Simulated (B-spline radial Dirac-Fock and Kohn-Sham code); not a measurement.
**K-shell conversion coefficients of Fm against transition energy**

Level of theory: a Dirac-Hartree-Slater potential of the neutral atom with a Latter tail (no hole, which puts coefficients of high multipoles low close above an edge), finite nucleus with surface currents; a radial B-spline solver. Subshells within 1 keV of threshold and pair formation are left out.

```csv
energy (keV),E4,M1,M2,M3,M4,M5
182,0.229,6.53,19.4,26.9,29.9,30.9
195,0.317,5.37,15.6,23.6,30.5,37.7
200,0.345,5.00,14.4,22.4,30.2,39.3
254,0.476,2.55,6.76,12.1,20.7,35.3
268,0.474,2.20,5.71,10.4,18.2,32.0
296,0.451,1.67,4.19,7.76,14.0,25.6
302,0.443,1.58,3.94,7.31,13.3,24.3
314,0.428,1.42,3.49,6.50,11.9,22.0
418,0.288,0.643,1.47,2.70,4.96,9.22
423,0.283,0.623,1.42,2.60,4.77,8.87
429,0.276,0.599,1.36,2.49,4.56,8.46
441,0.263,0.555,1.25,2.29,4.18,7.72
500,0.210,0.394,0.865,1.55,2.79,5.06
502,0.208,0.390,0.855,1.53,2.75,4.99
617,0.139,0.223,0.473,0.820,1.42,2.46
1000,0.0519,0.0603,0.126,0.202,0.316,0.492
2000,0.0127,0.00900,0.0213,0.0323,0.0456,0.0626
```

Problem. How fast do they fall between 617 and 2000 keV?

Solution. As powers of the energy: E4 E^-2.03, M1 E^-2.73, M2 E^-2.64, M3 E^-2.75, M4 E^-2.92, M5 E^-3.12.

Values without a named source are computed, but for edge energies of neutral atoms, which are taken from tables.
